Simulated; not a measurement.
Consider the ligand exchange at the Al–C bond: `C[CH](C)[AlH][Cl]` + `N[SiH3]` → `[SiH3][NH][AlH][Cl]` + propane.

Isolated molecules relaxed with PBE0-D4/def2-TZVP; ΔE leaves out vibrations. CCSD(T)/CBS is the MP2 limit (def2-TZVPP, def2-QZVPP) plus CCSD(T) − MP2 in def2-TZVPP, frozen cores. This one scheme is used for every species. Functionals use def2-TZVPP. B3LYP here is the variant with VWN-RPA as its local correlation; programs differ in this. HSE06 is defined as in plane-wave codes. Each species was taken in one conformer, which may not be the lowest.

```tsv
level	ΔE (kcal/mol)	difference from CCSD(T)/CBS
LDA (SPW92)	-28.1	2.5
PBE0-D4	-29.0	1.6
r2SCAN0-D4	-30.8	-0.2
B2PLYP	-31.2	-0.6
PBE-QIDH	-30.4	0.2
B3LYP	-30.8	-0.2
HSE06	-29.2	1.4
HF/def2-SVP	-33.7	-3.1
SCS-MP2/def2-TZVPP	-31.6	-1.0
MP2/def2-QZVPP	-30.9	-0.3
CCSD(T)/CBS	-30.6	0
```

(1) What do rigid-rotor, harmonic-oscillator terms from PBE0-D4/def2-TZVP frequencies (298.15 K, 1 bar) make of the CCSD(T)/CBS value? (Best estimate.)

Largest T1 diagnostic among the species: 0.010.

Results:

(1) The program gave: ΔZPE = +1.3 kcal/mol, ΔH = -29.7 kcal/mol, ΔS = -20 J/(mol·K), ΔG = -28.3 kcal/mol. Modes under 50 cm⁻¹ make the entropy rough.

At CCSD(T), def2-SVP lies −1.6 kcal/mol from the extrapolated value and def2-TZVPP −0.4 kcal/mol. From BLYP to BHLYP (50 % exact exchange), in def2-TZVPP and without D4, ΔE moves by −1.8 kcal/mol.

CCSD(T)/CBS has its own doubt, a few kJ/mol and more with outer-core shells, so smaller differences from it don't rank the levels.

Wall-clock times of runs on species here (7 to 13 atoms): PBE0-D4/def2-TZVPP single point (4 runs), 0.6 to 5.5 s each on 2 to 4 threads; r2SCAN0-D4/def2-TZVPP single point (4 runs), 1.2 to 10 s each on 2 to 4 threads; CCSD(T)/def2-QZVPP single point, 49 s on 4 threads; PBE0-D4/def2-TZVP vibrational analysis (4 runs), 15 s to 3.2 min each on 2 to 4 threads. They ran on Arm Neoverse V1 or Arm Neoverse V2 (where recorded). Some hosts were shared, and the program was a development build.
